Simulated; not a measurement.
Values are calculated unless marked as measured or tabulated.
Pb4+, 78 electrons, occupied as [Kr] 4d10 4f14 5s2 5p4 5d10 6s2 (not the ground configuration).

Code: a radial shooting solver on a logarithmic mesh with Libxc functionals. Model: Dirac Kohn-Sham, PBE, spin-unpolarised, spherical densities, point nucleus; open shells fill j = l - 1/2 first.

Energy parts (eV):
total: -569246.78
kinetic: 662932.92
electron-nucleus: -1436893.63
Hartree: 215275.30
exchange-correlation: -10561.37

Orbitals (lengths in bohr, moments of r in powers of bohr; r(max) is where P^2 peaks):
orbital	occ.	eigenvalue (eV)	<r^4>	r(max)
1s1/2	2	-88040.63	3.532e-07	0.009835
2s1/2	2	-15779.91	0.00005064	0.05735
2p1/2	2	-15154.18	0.00002987	0.04198
2p3/2	4	-12964.03	0.00004820	0.04970
3s1/2	2	-3830.645	0.001828	0.1614
3p1/2	2	-3548.713	0.001585	0.1504
3p3/2	4	-3060.028	0.002253	0.1660
3d3/2	4	-2597.548	0.001477	0.1289
3d5/2	6	-2493.580	0.001640	0.1331
4s1/2	2	-910.9898	0.04002	0.3627
4p1/2	2	-789.0183	0.04222	0.3603
4p3/2	4	-669.3488	0.05906	0.3919
4d3/2	4	-470.9212	0.06804	0.3831
4d5/2	6	-448.5766	0.07514	0.3927
4f5/2	6	-191.6503	0.1128	0.3475
4f7/2	8	-186.5975	0.1191	0.3519
5s1/2	2	-197.6360	0.9164	0.7867
5p1/2	2	-155.4845	1.212	0.8233
5p3/2	2	-132.2031	1.738	0.8976
5d3/2	4	-72.4641	4.086	1.027
5d5/2	6	-69.4245	4.580	1.054
5f5/2	0	-20.9856	97.04	2.050
5f7/2	0	-20.8601	100.3	2.079
6s1/2	2	-52.1700	25.07	1.783
6p1/2	0	-41.2505	41.06	1.989
6p3/2	0	-37.5171	56.20	2.171
6d3/2	0	-23.9675	168.8	2.873
6d5/2	0	-23.5249	181.2	2.936
7s1/2	0	-22.7676	363.2	3.742

The highest occupied level is 6s1/2 at -52.170 eV. The density falls to 0.001 e/bohr^3 at r = 3.35 bohr. Summed over all electrons, <r^2> = 38.34 bohr^2, which gives a Langevin (diamagnetic) susceptibility term of -30.4 x 10^-6 cm^3/mol.

Run time: the run behind this took 0.27 s of wall time on one thread (processor not recorded).
